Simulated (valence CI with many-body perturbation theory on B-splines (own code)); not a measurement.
## Th XLI: E2, M1 decay

Computed by relativistic CI+MBPT: four valence electrons over a frozen Dirac-Fock core [Kr] 4d10, radial functions for each j: 7 s, 7 p, 7 d, 7 f, 4 g, 2 h, with the one-electron correlation potential Σ1 (screened to all orders), the two-electron term Σ2, the three-electron term Σ3, Breit, model QED; selected single and double excitations, second order for the rest, scaled by the run's own slope (own B-spline code, finite nucleus).

The last digits are not significant, and no measured levels were compared; by estimate large intervals hold to a few tenths of a per cent, small ones and those within an open d or f shell to about a per cent. Excitations out of the core, of the other parity, are not computed and may begin above about 236 eV (a cautious bound); beyond it only levels of the ground parity were kept, without lifetimes.

Lines 1 to 50 of 120 in falling wavelength, among levels below 17.347 Ry, chosen from the decays that carry over 1 % of a level's rate. Wavelengths and rates use the calculated energies. Electric multipoles are in the length gauge, E1 and E2 with the static RPA response of the core. S is in atomic units (e²a₀⁴ for E2 and M2, e²a₀⁶ for E3), for M1 in squared Bohr magnetons. Weak lines are less certain than strong ones. Lines between different terms over intervals too small for the method are left out, as are lines whose strength nearly cancels. Where a level lies close to another of its J and parity, the split of strength between their lines is uncertain.

Levels are named by their leading jj configuration (3d3/2^4 stands for four electrons in 3d with j = 3/2), which in mixed levels can hold well under half, so a name can repeat and another be missing. Letters in brackets count levels of one name in rising energy.

| λ vac (Å) | Upper | Lower | Type | A (s⁻¹) | S (a.u.) |
| --- | --- | --- | --- | --- | --- |
| 14320 | (4f5/2^3 4f7/2) J=8 | (4f5/2^3 4f7/2) J=7 | M1 | 3.79e+00 | 7.01e+00 |
| 9032 | (4f5/2^3 4f7/2) J=7 | (4f5/2^3 4f7/2) J=6 [a] | M1 | 2.90e+01 | 1.19e+01 |
| 6852 | (4f5/2^2 4f7/2^2) J=0 [a] | (4f5/2^2 4f7/2^2) J=1 [a] | M1 | 1.09e+02 | 1.31e+00 |
| 5370 | (4f5/2^3 4f7/2) J=3 [a] | (4f5/2^3 4f7/2) J=4 [a] | M1 | 1.33e+02 | 5.33e+00 |
| 4789 | (4f5/2^4) J=0 | (4f5/2^3 4f7/2) J=1 [a] | M1 | 2.54e-01 | 1.03e-03 |
| 4735 | (4f5/2^2 4f7/2^2) J=3 [b] | (4f5/2^3 4f7/2) J=4 [c] | M1 | 1.29e+02 | 3.56e+00 |
| 3777 | (4f5/2^3 4f7/2) J=2 [b] | (4f5/2^3 4f7/2) J=1 [a] | M1 | 6.98e+01 | 6.97e-01 |
| 3434 | (4f5/2^3 4f7/2) J=4 [a] | (4f5/2^3 4f7/2) J=5 [a] | M1 | 2.42e+02 | 3.27e+00 |
| 3300 | (4f5/2^2 4f7/2^2) J=9 | (4f5/2^2 4f7/2^2) J=8 [a] | M1 | 2.22e+02 | 5.62e+00 |
| 3231 | (4f5/2^2 4f7/2^2) J=5 [c] | (4f5/2^2 4f7/2^2) J=4 [a] | M1 | 6.13e+02 | 8.43e+00 |
| 3003 | (4f5/2^3 4f7/2) J=6 [a] | (4f5/2^3 4f7/2) J=5 [a] | M1 | 1.25e+03 | 1.62e+01 |
| 2576 | (4f5/2^2 4f7/2^2) J=5 [a] | (4f5/2^3 4f7/2) J=4 [b] | M1 | 8.50e+02 | 5.93e+00 |
| 2434 | (4f5/2^2 4f7/2^2) J=2 [c] | (4f5/2^3 4f7/2) J=1 [b] | M1 | 1.10e+03 | 2.94e+00 |
| 2385 | (4f5/2^2 4f7/2^2) J=5 [b] | (4f5/2^2 4f7/2^2) J=6 [a] | M1 | 1.98e+02 | 1.10e+00 |
| 2370 | (4f5/2^2 4f7/2^2) J=8 [b] | (4f5/2^2 4f7/2^2) J=7 [a] | M1 | 6.98e+02 | 5.86e+00 |
| 2300 | (4f5/2^2 4f7/2^2) J=5 [b] | (4f5/2^3 4f7/2) J=4 [b] | M1 | 3.46e+02 | 1.72e+00 |
| 2291 | (4f5/2^2 4f7/2^2) J=0 [a] | (4f5/2^3 4f7/2) J=1 [b] | M1 | 3.90e+02 | 1.74e-01 |
| 2242 | (4f5/2^4) J=2 | (4f5/2^4) J=4 | E2 | 3.44e-02 | 8.69e-03 |
| 2241 | (4f5/2^3 4f7/2) J=4 [b] | (4f5/2^3 4f7/2) J=3 [b] | M1 | 1.70e+03 | 6.40e+00 |
| 2213 | (4f5/2^3 4f7/2) J=5 [b] | (4f5/2^3 4f7/2) J=6 [a] | M1 | 2.39e+02 | 1.06e+00 |
| 2070 | (4f5/2^2 4f7/2^2) J=3 [b] | (4f5/2^3 4f7/2) J=4 [b] | M1 | 9.27e+01 | 2.13e-01 |
| 2048 | (4f5/2^3 4f7/2) J=4 [c] | (4f5/2^3 4f7/2) J=5 [b] | M1 | 5.28e+02 | 1.51e+00 |
| 2046 | (4f5/2^2 4f7/2^2) J=2 [d] | (4f5/2^3 4f7/2) J=1 [b] | M1 | 3.01e+02 | 4.77e-01 |
| 2026 | (4f5/2^3 4f7/2) J=5 [b] | (4f5/2^3 4f7/2) J=4 [a] | M1 | 1.23e+03 | 4.16e+00 |
| 1910 | (4f5/2^3 4f7/2) J=4 [b] | (4f5/2^3 4f7/2) J=3 [a] | M1 | 6.43e+02 | 1.49e+00 |
| 1680 | (4f5/2^3 4f7/2) J=1 [b] | (4f5/2^3 4f7/2) J=2 [b] | M1 | 3.30e+02 | 1.74e-01 |
| 1627 | (4f5/2^3 4f7/2) J=6 [b] | (4f5/2^3 4f7/2) J=5 [b] | M1 | 5.32e+02 | 1.10e+00 |
| 1580 | (4f5/2^2 4f7/2^2) J=4 [b] | (4f5/2^3 4f7/2) J=4 [b] | M1 | 1.02e+03 | 1.35e+00 |
| 1552 | (4f5/2^3 4f7/2) J=1 [a] | (4f5/2^4) J=2 | M1 | 6.38e+03 | 2.65e+00 |
| 1536 | (4f5/2^2 4f7/2^2) J=5 [b] | (4f5/2^3 4f7/2) J=5 [b] | M1 | 4.18e+03 | 6.18e+00 |
| 1536 | (4f5/2^3 4f7/2) J=1 [b] | (4f5/2^4) J=0 | M1 | 8.13e+03 | 3.28e+00 |
| 1463 | (4f5/2^2 4f7/2^2) J=6 [a] | (4f5/2^3 4f7/2) J=6 [a] | M1 | 2.96e+03 | 4.47e+00 |
| 1409 | (4f5/2^3 4f7/2) J=4 [b] | (4f5/2^3 4f7/2) J=4 [a] | M1 | 9.12e+02 | 8.51e-01 |
| 1392 | (4f5/2^3 4f7/2) J=4 [c] | (4f5/2^3 4f7/2) J=3 [b] | M1 | 4.46e+03 | 4.02e+00 |
| 1373 | (4f5/2^2 4f7/2^2) J=7 [a] | (4f5/2^3 4f7/2) J=7 | M1 | 6.37e+03 | 9.17e+00 |
| 1364 | (4f5/2^3 4f7/2) J=5 [a] | (4f5/2^4) J=4 | M1 | 1.65e+04 | 1.71e+01 |
| 1311 | (4f5/2^2 4f7/2^2) J=8 [a] | (4f5/2^3 4f7/2) J=8 | M1 | 1.02e+04 | 1.45e+01 |
| 1309 | (4f5/2^2 4f7/2^2) J=2 [a] | (4f5/2^3 4f7/2) J=2 [b] | M1 | 2.84e+03 | 1.18e+00 |
| 1308 | (4f5/2^3 4f7/2) J=3 [a] | (4f5/2^4) J=2 | M1 | 1.69e+03 | 9.82e-01 |
| 1274 | (4f5/2^3 4f7/2) J=5 [b] | (4f5/2^3 4f7/2) J=5 [a] | M1 | 8.63e+02 | 7.28e-01 |
| 1261 | (4f5/2^3 4f7/2) J=2 [a] | (4f5/2^4) J=2 | M1 | 6.93e+03 | 2.58e+00 |
| 1255 | (4f5/2^2 4f7/2^2) J=4 [a] | (4f5/2^3 4f7/2) J=3 [b] | M1 | 2.16e+03 | 1.42e+00 |
| 1254 | (4f5/2^2 4f7/2^2) J=3 [a] | (4f5/2^3 4f7/2) J=2 [b] | M1 | 6.00e+02 | 3.08e-01 |
| 1220 | (4f5/2^2 4f7/2^2) J=2 [b] | (4f5/2^3 4f7/2) J=2 [b] | M1 | 6.00e+03 | 2.02e+00 |
| 1203 | (4f5/2^2 4f7/2^2) J=2 [a] | (4f5/2^3 4f7/2) J=3 [b] | M1 | 3.98e+03 | 1.29e+00 |
| 1201 | (4f5/2^2 4f7/2^2) J=8 [a] | (4f5/2^3 4f7/2) J=7 | M1 | 4.92e+03 | 5.37e+00 |
| 1192 | (4f5/2^2 4f7/2^2) J=7 [a] | (4f5/2^3 4f7/2) J=6 [a] | M1 | 1.24e+04 | 1.17e+01 |
| 1188 | (4f5/2^3 4f7/2) J=3 [b] | (4f5/2^4) J=2 | M1 | 1.58e+04 | 6.89e+00 |
| 1178 | (4f5/2^2 4f7/2^2) J=4 [b] | (4f5/2^3 4f7/2) J=5 [b] | M1 | 2.12e+03 | 1.16e+00 |
| 1172 | (4f5/2^4) J=0 | (4f5/2^4) J=2 | E2 | 4.41e+00 | 8.72e-03 |

Run time: the run behind this took 3 min on one thread of Intel Xeon at 2.3 GHz. The host was shared with other jobs.
